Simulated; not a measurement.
## Energy profile

The step: CH₆AlNO ([CH3][O][AlH][NH2]) → CH₃AlO ([CH2]1[O][AlH]1) + NH₃ (still joined by a long Al–N bond); bonds formed: Al1–C4, N2–H5; bonds broken: C4–H5; bonds weakened to dative contacts: Al1–N2 (atoms numbered as in the saddle structure below).

| atom | x (Å) | y (Å) | z (Å) |
| --- | --- | --- | --- |
| Al1 | -0.7139 | 0.6701 | 0.4673 |
| N2 | 1.1066 | 0.9143 | -0.0601 |
| O3 | -1.4588 | -0.2138 | -0.7994 |
| C4 | -0.5346 | -1.2077 | -0.2417 |
| H5 | 0.7442 | -0.3060 | -0.0368 |
| H6 | -1.2912 | 1.4164 | 1.7242 |
| H7 | 1.3494 | 1.2994 | -0.9637 |
| H8 | 1.8402 | 1.1116 | 0.6068 |
| H9 | -1.0572 | -1.9694 | 0.3464 |
| H10 | 0.0154 | -1.7150 | -1.0429 |

Electronic energies by CCSD(T) at an estimated basis limit (MP2 extrapolated from triple and quadruple zeta, plus CCSD(T) − MP2 in triple zeta), on PBE0-D4/def2-TZVP structures; CH$_{6}$AlNO, singlet; no counterpoise correction. Computed with an electronic-structure code (basis: def2-TZVPP and def2-QZVPP); correlated methods freeze the cores. Extrapolation: Hartree–Fock as exp(−7.88 √X), correlation as X^−2.97.

Give the profile in kJ/mol, counted from the start structure. (To be estimated.)

The calculation gives:
```
                                                                                                                     point  kJ/mol
                                                                                                           start structure     0.0
                                                                                                                    saddle   274.3
                                                                                                             end structure   180.5
separated: CH$_{3}$AlO (linked as [CH2]1[O][AlH]1; Al1, O3, C4, H6, H9, H10; singlet) + NH$_{3}$ (N2, H5, H7, H8; singlet)   313.6
```

No T1 diagnostic of these runs exceeds 0.017.

For scale, one of the runs: CCSD(T)/def2-TZVPP, 219 basis functions, launched by `dft run in.yaml --threads 4 --pin off --events-out ev --progress --plain --max-ram 9574MiB`. Hardware: 4 CPU threads of an Arm Neoverse V1, shared host. Wall time 49 s; peak host memory 3.4 GiB.
